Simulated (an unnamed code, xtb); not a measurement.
Species: CIr (charge 0, doublet). SMILES: [C][Ir]

Atoms: Ir1, C2. Bonds: Ir1-C2.

Optimised bond lengths (Å) and angles (degrees) at several levels: GFN-FF with xtb; wB97X-V/def2-TZVP with the unnamed code; MP2/def2-TZVP with the unnamed code.

| coordinate | GFN-FF | wB97X-V/def2-TZVP | MP2/def2-TZVP |
|---|---|---|---|
| Ir1-C2 | 1.719 | 1.622 | 1.557 |
